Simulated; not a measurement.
`BCSBO` + `Cl[SiH]1N[SiH2]1` → `BN1[SiH2][SiH]1Cl` + `CSBO`  (ligand exchange at a B–C bond)

Isolated molecules relaxed with PBE0-D4/def2-TZVP; ΔE leaves out vibrations. CCSD(T)/CBS is the MP2 limit (def2-TZVPP, def2-QZVPP) plus CCSD(T) − MP2 in def2-TZVPP, frozen cores. Functionals use def2-TZVPP. One conformer a species, not always the lowest. Close contacts that the SMILES don't draw, and that count in the energies: S···B 2.14 Å in `BCSBO`.

`BCSBO`:

```xyz
11

B     0.623   -1.047    0.734
C     0.410   -0.971   -0.799
S     1.069    0.711   -0.409
B    -0.432    1.683    0.012
O    -1.655    1.169    0.200
H     1.659   -1.454    1.166
H    -0.288   -0.814    1.478
H    -0.572   -0.902   -1.261
H     1.130   -1.442   -1.462
H    -0.266    2.860    0.103
H    -1.679    0.206    0.239
```

`Cl[SiH]1N[SiH2]1`:

Cartesian coordinates in Å:
```
Cl 1.375 -1.837 -1.610
Si 0.162 -1.101 -0.120
N 0.632 0.365 0.625
Si -0.815 0.895 -0.188
H -0.135 -2.260 0.750
H 1.368 0.750 1.192
H -1.941 1.345 0.671
H -0.646 1.843 -1.319
```

`BN1[SiH2][SiH]1Cl`:

Z-matrix (Å, degrees):
```
Si
N 1 1.775
Si 1 2.225 2 50.2
H 1 1.482 2 115.2 3 -112.3
H 1 1.484 2 115.7 3 115.2
B 2 1.407 1 140.1 3 -177.8
Cl 3 2.046 1 123.5 2 -98.5
H 3 1.478 1 127.8 2 95.6
H 6 1.199 2 119.6 1 -179.8
H 6 1.200 2 119.6 1 0.4
```

`CSBO`:

Cartesian coordinates in Å:
```
C 0.153 1.582 -0.407
S -0.359 0.552 0.990
B -0.130 -1.105 0.346
O -0.429 -2.149 1.158
H 0.454 0.956 -1.245
H -0.678 2.218 -0.709
H 0.991 2.208 -0.104
H 0.277 -1.262 -0.773
H -0.280 -3.000 0.743
```

| species | ωB97M-V energy (Eh) |
| --- | --- |
| `BCSBO` | -564.86964 |
| `Cl[SiH]1N[SiH2]1` | -1096.36708 |
| `BN1[SiH2][SiH]1Cl` | -1121.82874 |
| `CSBO` | -539.43988 |

Work out ΔE.

ΔE = (-1121.82874) + (-539.43988) − (-564.86964) − (-1096.36708) = -0.03190 Eh = -83.8 kJ/mol. CCSD(T)/CBS gives -84.1 kJ/mol.

Largest T1 diagnostic among the species: 0.014.

From PBE to PBE0 (25 % exact exchange), in def2-TZVPP and without D4, ΔE moves by −3.9 kJ/mol. In def2-TZVPP, CCSD(T) changes the Hartree–Fock value by +38.8 kJ/mol (the triples alone add +6.2 kJ/mol) and MP2 changes it by +43.2 kJ/mol.

Wall-clock times of runs on species here (8 to 11 atoms): PBE0-D4/def2-TZVPP single point (4 runs), 2.1 to 3.6 s each; B97M-V/def2-TZVPP single point (3 runs), 9 to 11 s each; wB97M-V/def2-TZVPP single point (4 runs), 8.5 to 14 s each; PBE0-D4/def2-TZVP relaxation (4 runs), 24 to 72 s each; CCSD(T)/def2-TZVPP single point (4 runs), 57 s to 1.9 min each; PBE0-D4/def2-TZVP vibrational analysis (3 runs), 1.7 to 2.4 min each. They ran on 2 to 4 threads of Arm Neoverse V1 or Arm Neoverse V2. The hosts were shared, so the times are rough. The program was a development build.
